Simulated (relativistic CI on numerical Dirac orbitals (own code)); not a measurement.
Computed by Dirac-Coulomb-Breit CI, orbitals from a KLI potential per configuration, model QED (radiative potential, 1s self-energy scaled to tabulated hydrogen-like ionisation energies), unscaled Slater integrals (own radial code, finite nucleus).

Configuration list (outside the closed core [Ne]): 3s2 3p6 3d10, 3s2 3p6 3d9 4s, 3s2 3p6 3d9 4p, 3s2 3p6 3d9 4d, 3s2 3p5 3d10 4s, 3s2 3p6 3d9 4f, 3s2 3p6 3d8 4s2, 3s2 3p5 3d10 4p, 3s2 3p6 3d8 4s 4p, 3s2 3p5 3d10 4d, 3s2 3p6 3d9 5s, 3s2 3p6 3d8 4s 4d, 3s2 3p6 3d8 4p2, 3s2 3p5 3d10 4f, 3s 3p6 3d10 4s, 3s2 3p5 3d9 4s2, 3s2 3p6 3d9 5p, 3s2 3p6 3d8 4p 4d, 3s2 3p6 3d9 5d, 3s2 3p5 3d9 4s 4p, 3s2 3p6 3d9 5f, 3s 3p6 3d10 4p, 3s2 3p6 3d9 5g, 3s2 3p6 3d8 4d2, 3s2 3p5 3d9 4s 4d, 3s2 3p5 3d9 4p2, 3s 3p6 3d10 4d, 3s2 3p4 3d10 4s2, 3s 3p6 3d9 4s2, 3s2 3p5 3d10 5s, 3s2 3p6 3d9 6s, 3s2 3p5 3d9 4p 4d, 3s2 3p6 3d9 6p, 3s 3p6 3d10 4f, 3s2 3p5 3d10 5p, 3s2 3p6 3d9 6d. Levels of other configurations are missing.

At this charge energies of transitions that change n are usually good to better than 1 %, and those within a shell (Δn = 0) to a few per cent.

Outline of the computed level scheme of Cf LXXI. Lowest level of each configuration: 3s2 3p6 3d10 1S_0 at 0.00 eV; 3s2 3p6 3d9 4s 3D_3 at 3086.83 eV; 3s2 3p6 3d9 4p 3P°_2 at 3249.57 eV; 3s2 3p5 3d10 4s 3P°_2 at 3910.27 eV; 3s2 3p6 3d9 4d 3P_1 at 3932.13 eV; 3s2 3p5 3d10 4p 3D_2 at 4075.53 eV; 3s2 3p6 3d9 4f 3P°_0 at 4255.30 eV.

Some strong electric-dipole decays among the lowest 45 levels: 3s2 3p5 3d10 4s 1P°_1 → 3s2 3p6 3d10 1S_0 (8.8e+13 s⁻¹); 3s2 3p6 3d9 4p 1P°_1 → 3s2 3p6 3d10 1S_0 (5.7e+13 s⁻¹); 3s2 3p6 3d9 4p 3D°_1 → 3s2 3p6 3d10 1S_0 (3.8e+13 s⁻¹); 3s2 3p6 3d9 4p 3P°_1 → 3s2 3p6 3d10 1S_0 (1.3e+13 s⁻¹); 3s2 3p5 3d10 4p 3P_1 → 3s2 3p6 3d9 4p 3P°_2 (7.7e+12 s⁻¹); 3s2 3p6 3d9 4d 3G_3 → 3s2 3p6 3d9 4p 3F°_2 (7.4e+12 s⁻¹); 3s2 3p6 3d9 4d 3G_4 → 3s2 3p6 3d9 4p 3F°_3 (7.4e+12 s⁻¹); 3s2 3p5 3d10 4s 1P°_1 → 3s2 3p6 3d9 4s 1D_2 (6.5e+12 s⁻¹).

LS names give the leading component of a level, which can be under half, so a name can repeat, a term be missing and a line seem to break the LS rules.

Time and hardware: the calculation behind this needed 4.8 s of wall time on one thread (processor not recorded).
